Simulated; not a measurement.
Task: Neutral radium, configuration [Rn] 7p2 (not the ground configuration). All-electron calculation, Dirac Kohn-Sham, LDA (Slater exchange, VWN5 correlation), spin-unpolarised, spherical densities, point nucleus; open shells are shared between the two j in proportion to 2j + 1. Program: a radial shooting solver on a logarithmic mesh with Libxc functionals. Some entries of the table are withheld. Estimate them.

orbital,occ.,eigenvalue (eV),<1/r> (bohr^-1),<r> (bohr)
1s1/2,2,-103947.4,113.7,0.01456
2s1/2,2,-19086.43,28.47,0.06045
2p1/2,2,-18379.01,28.38,0.04922
2p3/2,4,-15305.53,21.64,0.05891
3s1/2,2,(1),10.39,0.1573
3p1/2,2,-4413.875,10.30,0.1481
3p3/2,4,-3714.351,8.519,0.1656
3d3/2,4,-3197.210,(2),0.1432
3d5/2,6,-3052.113,(3),0.1484
4s1/2,2,-1162.417,4.444,0.3438
4p1/2,2,-1020.025,4.333,0.3431
4p3/2,4,-841.6762,3.717,0.3789
4d3/2,4,-612.3475,3.533,0.3781
4d5/2,6,-579.2300,3.401,0.3891
4f5/2,6,-278.7067,3.112,(4)
4f7/2,8,-270.4718,3.062,(5)
5s1/2,2,-244.0558,1.932,0.7318
5p1/2,2,-191.0009,1.818,(6)
5p3/2,4,-151.5952,1.591,(7)
5d3/2,4,-74.7910,1.353,0.9794
5d5/2,6,-69.2112,1.304,1.011
6s1/2,2,-37.5383,0.7881,1.672
6p1/2,2,-23.4345,0.6849,(8)
6p3/2,4,-17.6532,0.5952,(9)
7p1/2,0.666667,-2.4763,0.2168,5.729
7p3/2,1.33333,-1.9732,0.1919,6.424

Result: 
(1) 3s1/2 eigenvalue (eV): -4734.900
(2) 3d3/2 <1/r> (bohr^-1): 8.424
(3) 3d5/2 <1/r> (bohr^-1): 8.050
(4) 4f5/2 <r> (bohr): 0.3851
(5) 4f7/2 <r> (bohr): 0.3907
(6) 5p1/2 <r> (bohr): 0.7674
(7) 5p3/2 <r> (bohr): 0.8495
(8) 6p1/2 <r> (bohr): 1.904
(9) 6p3/2 <r> (bohr): 2.155

The run behind this needed 0.17 s on one thread (processor not recorded).
